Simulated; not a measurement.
The seaborgium ion Sg6+, 100 electrons, occupied as [Rn] 5f14 (the NIST ground configuration). Calculated with a radial shooting solver on a logarithmic mesh with Libxc functionals: scalar-relativistic Kohn-Sham, SCAN, spin-polarised, spherical densities, finite nucleus; meta-GGA in the generalised Kohn-Sham scheme; Fermi nuclear charge, rms radius 5.97 fm (estimated from 0.836 A^(1/3) + 0.57 fm).

Normalised radial functions P(r) = r R(r), r in bohr:

```
   r/bohr * 6s, o 5f (the largest magnitude, 1.18, reaches the edge; | marks zero, & curves that meet)
 0.000973                             o  *
 0.001499                             o  *
 0.002309                             o   *
 0.003556                             o   *
 0.005477                             o  *
 0.008437                             o *
    0.013                            *o
  0.02002                         *   o
  0.03083                        *    o
   0.0475                            *|o
  0.07316                             |   o  *
   0.1127                             |   *     o
   0.1736                    *        |              o
   0.2674                           * |        o
   0.4118                  o          |              *
   0.6344  o                    *     |
   0.9771  *    o                     |
    1.505              *    o         |
    2.318                           & |
    3.571                             &
```

6s: eigenvalue -158.86 eV, 5 radial nodes at r = 0.0116, 0.0497, 0.129, 0.280, 0.590 bohr, <r> = 1.08 bohr, 90 % of the charge inside 1.52 bohr. 5f: eigenvalue -99.318 eV, 1 radial node at r = 0.332 bohr, <r> = 0.849 bohr, 90 % of the charge inside 1.30 bohr.

The calculation behind this took 0.4 s on one thread (processor not recorded).
